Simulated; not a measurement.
`CCCCSCC` + `CN[SiH3]` → `CN(C)[SiH3]` + `CCCCSC`  (substitution at a C–C bond)

Program: an electronic-structure code. Geometries: PBE0-D4/def2-TZVP. ΔE: electronic, gas phase. CCSD(T)/CBS is the MP2 limit (def2-TZVPP, def2-QZVPP) plus CCSD(T) − MP2 in def2-TZVPP, frozen cores. Functionals use def2-TZVPP. B3LYP here is the variant with VWN-RPA as its local correlation; programs differ in this. Each species was taken in one conformer, which may not be the lowest.

**Question.** Is it downhill or uphill in electronic energy at CCSD(T)/CBS, and by how much? (Best estimate.)

**Answer.** The program gave: Uphill: ΔE = +28.9 kJ/mol.

**Question.** What do these levels give: LDA (SPW92), PBE-D4, B3LYP-D4, B3LYP, CCSD(T)/def2-TZVPP, HF/CBS(def2)? (Estimate.)

**Answer.** The program gave: LDA (SPW92) 22.7, PBE-D4 23.7, B3LYP-D4 23.7, B3LYP 24.5, CCSD(T)/def2-TZVPP 26.9, HF/CBS(def2) 26.3 kJ/mol.

Largest T1 diagnostic among the species: 0.010.

At CCSD(T), def2-SVP lies −7.5 kJ/mol from the extrapolated value and def2-TZVPP −2.0 kJ/mol. Leaving LDA and LC-ωPBE aside and taking each functional with its dispersion term where it has one, the values, not all of them listed here, spread over 5.0 kJ/mol, from BLYP-D4 to PBE-QIDH.

Wall-clock times of runs on species here: PBE0-D4/def2-TZVP vibrational analysis (2 runs), 97 s to 2.8 min each. They ran on 2 to 4 threads of Intel Xeon Platinum 8581C (where recorded). Some shared hosts; development build.
